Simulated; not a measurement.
The same ligand exchange along the group Mg, Zn, Cd.

Gas-phase electronic energies from the program, PBE0-D4/def2-TZVP geometries. CBS: MP2 limit from def2 TZ/QZ plus the TZ coupled-cluster correction, frozen cores. This one scheme is used for every species. Functionals use def2-TZVPP. def2 core potentials past Kr. For Cd, Mg outer-core shells are correlated without core-valence functions, which leaves a few kJ/mol of doubt a bond. Scalar relativity is left out up to krypton. Each species was taken in one conformer, which may not be the lowest.

| reaction | CCSD/CBS(def2) (kJ/mol) | LDA (SPW92) (kJ/mol) | CCSD(T)/def2-SVP (kJ/mol) | CCSD(T)/CBS(def2) (kJ/mol) |
| --- | --- | --- | --- | --- |
| `C[O][Mg][F]` + `O[SiH3]` → `[F][Mg][O][SiH3]` + CH₃OH | -39 | -29 | -36 | -39 |
| `C[O][Zn][F]` + `O[SiH3]` → `[F][Zn][O][SiH3]` + CH₃OH | -33 | -20 | -39 | -32 |
| `C[O][Cd][F]` + `O[SiH3]` → `[F][Cd][O][SiH3]` + CH₃OH | -31 | -17 | -33 | -29 |

Largest T1 diagnostic: 0.018, for `C[O][Cd][F]`.

Wall times of runs on species here (6 to 7 atoms): PBE0-D4/def2-TZVPP single point (8 runs), 1 to 9.6 s each; PBE0-D4/def2-TZVP vibrational analysis (7 runs), 22 s to 2.3 min each. They ran on 2 to 4 threads of Arm Neoverse V2 (where recorded). Some hosts were shared, so the times are rough. The program was a development build.
